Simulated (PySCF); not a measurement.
Removing the step error of a finite difference

System: CH₉GeNSi, singlet, geometry from GFN2-xTB. Level: PBE0/6-31G, polarisability (PySCF). Sums are taken with unrounded values, so a last digit can differ.

Second differences of the energy in a field along z gave a polarisability along z of 54.184 bohr³ at step 0.005 and 54.510 bohr³ at step 0.05 (atomic units).

### Question
Extrapolate to zero step.

### Answer
The leading error of a symmetric difference goes as h², so A(h) = A0 + c h². Then c = (54.510 - (54.184))/(0.05² - 0.005²) = 132 (atomic units) and A0 = 54.184 - c × 0.005² = 54.181 bohr³. The analytic value from the same program and level is 54.181 bohr³: the smaller step missed it by 0.003, the extrapolation by 0.000.
